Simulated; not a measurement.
Two isomers of CH7BOSi: A = `CB(O)[SiH3]`, B = `B[SiH2]OC`.

Gas-phase electronic energies from the program, PBE0-D4/def2-TZVP geometries. CCSD(T)/CBS adds triple-zeta CCSD(T) − MP2 to the extrapolated MP2 energy (def2 sets, frozen cores). Functionals use def2-TZVPP. Each species was taken in one conformer, which may not be the lowest.

Question: Which is lower in electronic energy at CCSD(T)/CBS, and by how much? (Best estimate.)

Answer: The calculation gave: A, by 166.5 kJ/mol.

Question: Give E(B) − E(A) in kJ/mol with CCSD(T)/def2-TZVPP, BLYP-D4, MP2/def2-TZVPP, LDA (SPW92), CCSD/def2-TZVPP, CCSD(T)/def2-SVP, PBE0-D4. (Best estimate.)

Answer: the program gave: CCSD(T)/def2-TZVPP 167.1, BLYP-D4 167.3, MP2/def2-TZVPP 170.4, LDA (SPW92) 196.3, CCSD/def2-TZVPP 162.3, CCSD(T)/def2-SVP 190.0, PBE0-D4 177.1. None reverses the order clearly.

Question: Does the order hold for the free energy at 298.15 K (harmonic terms from PBE0-D4)? (Estimate.)

Answer: The calculation gave: Yes: G(B) − G(A) = +163.6 kJ/mol, for one conformer each. Modes under 60 cm⁻¹, often nearly free rotors, make the harmonic entropy too high.

Largest T1 diagnostic: 0.013.

At CCSD(T), def2-SVP lies +23.5 kJ/mol from the extrapolated value and def2-TZVPP +0.6 kJ/mol. Leaving LDA and LC-ωPBE aside and taking each functional with its dispersion term where it has one, the values, not all of them listed here, spread over 26.1 kJ/mol, from BHLYP-D4 to PBE-D4. LDA lies +14.1 kJ/mol from PBE without D4.

Wall-clock times of runs on species here (11 atoms): BLYP-D4/def2-TZVPP single point (2 runs), 2.3 to 3.1 s each; PBE0-D4/def2-TZVPP single point (2 runs), 2.9 to 3.8 s each; CCSD(T)/def2-SVP single point (2 runs), 3.3 to 5.5 s each; CCSD(T)/def2-TZVPP single point (2 runs), 4.9 to 5.8 min each. They ran on 2 threads of Arm Neoverse V2 or Intel Xeon Platinum 8259CL. The hosts were shared, so the times are rough. The program was a development build.
